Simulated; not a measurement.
Two isomers of CH6OSeSi: A = `C[Se][SiH2]O`, B = `OC[SiH2][SeH]`.

Computed with an electronic-structure code on PBE0-D4/def2-TZVP structures; ΔE is electronic, products minus reactants. CBS: MP2 limit from def2 TZ/QZ plus the TZ coupled-cluster correction, frozen cores. DFT in def2-TZVPP. B3LYP here is the variant with VWN-RPA as its local correlation; programs differ in this. For Se outer-core shells are correlated without core-valence functions, which leaves a few kJ/mol of doubt a bond. Scalar relativity is left out up to krypton. One conformer a species, not always the lowest.

(1) Which is lower in electronic energy at CCSD(T)/CBS, and by how much? (An estimate is asked.)

(2) Give E(B) − E(A) in kJ/mol with PBE0-D4, MP2/def2-TZVPP, ωB97M-V, CCSD(T)/def2-TZVPP, PBE-D4, B3LYP-D4, r2SCAN-D4. (Best estimate.)

Largest T1 diagnostic: 0.010.

## Answers

(1) The program gave: A, by 158.9 kJ/mol.

(2) The calculation gave: PBE0-D4 148.9, MP2/def2-TZVPP 167.7, ωB97M-V 153.6, CCSD(T)/def2-TZVPP 157.3, PBE-D4 146.2, B3LYP-D4 154.2, r2SCAN-D4 156.2. None reverses the order clearly.

Wall times of runs on species here (10 atoms): PBE-D4/def2-TZVPP single point (2 runs), 2 to 2.8 s each; PBE0-D4/def2-TZVP vibrational analysis, 4.2 min. They ran on 4 threads of Arm Neoverse V1 or Arm Neoverse V2 (where recorded). Some hosts were shared, so the times are rough. The program was a development build.
